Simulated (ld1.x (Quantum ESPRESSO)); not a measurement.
## An odd input for ld1.x (Quantum ESPRESSO) 7.5 (neptunium)

Command:

```bash
ld1.x < Np.in > Np.out
```

Input:

```
&input
   title='Np', zed=93., rel=1, dft='BP', iswitch=3, xmin=-3.0,
   config='[Rn] 5f4 6d1 7s2 7p0',
   nld=4, rlderiv=3.00, eminld=-6.0, emaxld=5.0, deld=0.02
 /
 &inputp
   pseudotype=2, tm=.false., lloc=1,
   nlcc=.true., rcore=1.05,
   file_pseudopw='Np.UPF', file_wfcaegen='ae.wfc', file_wfcncgen='nc.wfc', file_beta='beta', file_chi='chi'
 /
4
6S  1  0   2.00   0.00  2.15  2.15  0.0
6D  3  2   1.00   0.00  2.45  2.45  0.0
5F  4  3   4.00   0.00  1.30  1.30  0.0
6P  2  1   6.00   0.00  2.75  2.75  0.0
 &test
   configts(1)='5f4 6s2 6p6 6d1 7s2 7p0'
 /
```

Output (end):

```

      Integrated core pseudo-charge :  17.09

      Wfc   6S  rcut= 2.154  Estimated cut-off energy=       29.02 Ry
      This function has    0 nodes for 0 < r <    2.154

      Wfc   6D  rcut= 2.441  Estimated cut-off energy=       38.59 Ry
      This function has    0 nodes for 0 < r <    2.441

      Wfc   5F  rcut= 1.307  Estimated cut-off energy=      172.23 Ry
      This function has    0 nodes for 0 < r <    1.307

       Warning: n=2, l=0 expected 1 nodes, found 2
       Setting wfc to zero for this iteration
       (This warning will only be printed once per wavefunction)

     ------------------- End of pseudopotential generation -------------------

     Computing logarithmic derivative in   3.00017
     Message from routine compute phi:
     negative determinant

      ld=  -0.105551 f2ae -0.157972 faenor  0.468215

       Warning: n=4, l=3 expected 0 nodes, found 1
       Setting wfc to zero for this iteration
       (This warning will only be printed once per wavefunction)

       Warning: n=1, l=0 expected 0 nodes, found 1
       Setting wfc to zero for this iteration
       (This warning will only be printed once per wavefunction)

       Warning: n=2, l=1 expected 0 nodes, found 1
       Setting wfc to zero for this iteration
       (This warning will only be printed once per wavefunction)

     [... 2 repeated lines left out ...]
       (This warning will only be printed once per wavefunction)

 %%%%%%%%%%%%%%%%%%%%%%%%%%%%%%%%%%%%%%%%%%%%%%%%%%%%%%%%%%%%%%%%%%%%%%%%%%%%%%
     Error in routine run_pseudo (1):
     Errors in PS-KS equation
 %%%%%%%%%%%%%%%%%%%%%%%%%%%%%%%%%%%%%%%%%%%%%%%%%%%%%%%%%%%%%%%%%%%%%%%%%%%%%%

     stopping ...
```

Task: This input was made by a single change from one that runs to its end. What was changed?

Result: The change: mesh start xmin=-3.0. The program stops in the test that follows the generation: "run_pseudo: Errors in PS-KS equation".

Time and hardware: of two timed runs behind this (1 unconverged or failed), the shorter lasted 1.3 s of wall time and the longer 7.3 s, on one thread (processor not recorded).
